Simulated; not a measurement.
## Nudged elastic band run: Si16F, charge -1

Input file:

```yaml
crystal:
  lattice:
    - [0.0, 5.43, 5.43]
    - [5.43, 0.0, 5.43]
    - [5.43, 5.43, 0.0]
  atoms:
    - { symbol: Si, position: [-0.00385465, -0.00376379, -0.00333027] }
    - { symbol: Si, position: [0.12191483, 0.12200703, 0.12082076] }
    - { symbol: Si, position: [-0.00370256, -0.00360933, 0.49656483] }
    - { symbol: Si, position: [0.12130155, 0.12139759, 0.62158664] }
    - { symbol: Si, position: [-0.00040717, 0.49516029, -0.00466871] }
    - { symbol: Si, position: [0.12196931, 0.62053804, 0.12071324] }
    - { symbol: Si, position: [-0.00384918, 0.4964791, 0.4964135] }
    - { symbol: Si, position: [0.12191325, 0.62064646, 0.62217699] }
    - { symbol: Si, position: [0.49506828, -0.00031578, -0.00466909] }
    - { symbol: Si, position: [0.62044702, 0.12205995, 0.12071331] }
    - { symbol: Si, position: [0.49638252, -0.00375734, 0.49641439] }
    - { symbol: Si, position: [0.62055306, 0.12200454, 0.62217605] }
    - { symbol: Si, position: [0.49509276, 0.49518361, -0.00464587] }
    - { symbol: Si, position: [0.62121799, 0.62130935, 0.12147955] }
    - { symbol: Si, position: [0.49506845, 0.49516009, 0.49985422] }
    - { symbol: Si, position: [0.62045045, 0.62054159, 0.62222952] }
    - { symbol: F, position: [0.87107839, 0.87116949, 0.37133654] }
total_charge: -1
basis:
  ecutwfc: 420.0
kpoints:
  mp_grid: { grid: [2, 2, 2] }
hamiltonian:
  xc: lda
  pseudopotentials: { kind: paw, paw: { folder: soft_1 } }
scf:
  occupations: { method: gaussian, width: 0.05 }
  lower_state_search: "off"
neb:
  images: 5
  f_tol: 0.03
  initial_path: idpp
  max_iterations: 42
  final_atoms:
    - { symbol: Si, position: [0.00360785, 0.002903, -0.01091287] }
    - { symbol: Si, position: [0.12976811, 0.12908579, 0.11511043] }
    - { symbol: Si, position: [0.00448879, 0.00365104, 0.48822813] }
    - { symbol: Si, position: [0.12974441, 0.12897513, 0.61072619] }
    - { symbol: Si, position: [0.00417775, 0.50225288, -0.01015313] }
    - { symbol: Si, position: [0.12973786, 0.62454115, 0.11518247] }
    - { symbol: Si, position: [0.00440364, 0.50206972, 0.48831835] }
    - { symbol: Si, position: [0.12839949, 0.62793773, 0.61416548] }
    - { symbol: Si, position: [0.50292935, 0.00352881, -0.01016384] }
    - { symbol: Si, position: [0.62523677, 0.12906174, 0.11515704] }
    - { symbol: Si, position: [0.50282048, 0.0036353, 0.48826738] }
    - { symbol: Si, position: [0.62881342, 0.12741711, 0.61417322] }
    - { symbol: Si, position: [0.50292423, 0.50223113, -0.01012169] }
    - { symbol: Si, position: [0.62839655, 0.6277396, 0.11467866] }
    - { symbol: Si, position: [0.50348973, 0.5025188, 0.48972475] }
    - { symbol: Si, position: [0.62869806, 0.62792233, 0.61419601] }
    - { symbol: F, position: [0.75376995, 0.75336057, 0.73826174] }
  order_check: true
```

Command:

```bash
$ dft run input.yaml --threads 1 --pin off --max-ram 3072MiB --backend cpu --events-out ev --progress --plain --runs-dir out
```

Output, in part (warnings, iteration lines):

```
NEB end point (image 0): max|allowed force component| = 2.152e-3 eV/Å (the criterion of neb.relax_end_points is 1.000e-2)
NEB end point (image 6): max|allowed force component| = 5.110e-3 eV/Å (the criterion of neb.relax_end_points is 1.000e-2)
NEB iter   1: max|band force component| = 9.498e-1 eV/Å  barrier→ = 0.9093 eV  barrier← = 0.9092 eV  Δτ_max = 0.0600 Å  (77 SCF iters)
NEB iter   2: max|band force component| = 3.222e-1 eV/Å  barrier→ = 0.7471 eV  barrier← = 0.7470 eV  CI = image 3  Δτ_max = 0.0578 Å  (35 SCF iters)
NEB iter   3: max|band force component| = 1.939e-1 eV/Å  barrier→ = 0.7234 eV  barrier← = 0.7234 eV  CI = image 3  Δτ_max = 0.0681 Å  (35 SCF iters)
NEB iter   4: max|band force component| = 8.788e-2 eV/Å  barrier→ = 0.7110 eV  barrier← = 0.7109 eV  CI = image 3  Δτ_max = 0.0188 Å  (34 SCF iters)
NEB iter   5: max|band force component| = 3.077e-2 eV/Å  barrier→ = 0.7092 eV  barrier← = 0.7092 eV  CI = image 3  Δτ_max = 0.0178 Å  (30 SCF iters)
NEB iter   6: max|band force component| = 2.139e-2 eV/Å  barrier→ = 0.7090 eV  barrier← = 0.7090 eV  CI = image 3  CI's point: of a kind that is not told: the force calls were inconclusive, a negative curvature could not be distinguished from the path's own, the only one lies far off the path, or fixed occupations may fill a level only in part  Δτ_max = 0.0000 Å  (240 SCF iters)
```

The run converged. By the program's own check the climbing image is of a kind that is not told: the force calls were inconclusive, a negative curvature could not be distinguished from the path's own, the only one lies far off the path, or fixed occupations may fill a level only in part (lowest curvatures found: -3.26 and 0.91 eV/Å²). Limits of this set-up: PAW files made for another functional, a small cell, in which the defect meets its images, charged cell in a uniform background, uncorrected.

Final band:

| image | path coordinate (Å) | energy (eV) |
| --- | --- | --- |
| 0 | 0.00 | 0.00 |
| 1 | 0.39 | 0.14 |
| 2 | 0.77 | 0.50 |
| 3 | 1.16 | 0.71 |
| 4 | 1.55 | 0.50 |
| 5 | 1.93 | 0.15 |
| 6 | 2.32 | 0.00 |

The run took 5.2 min on 1 thread of Arm Neoverse V2, on a shared host, peak memory 0.8 GiB.
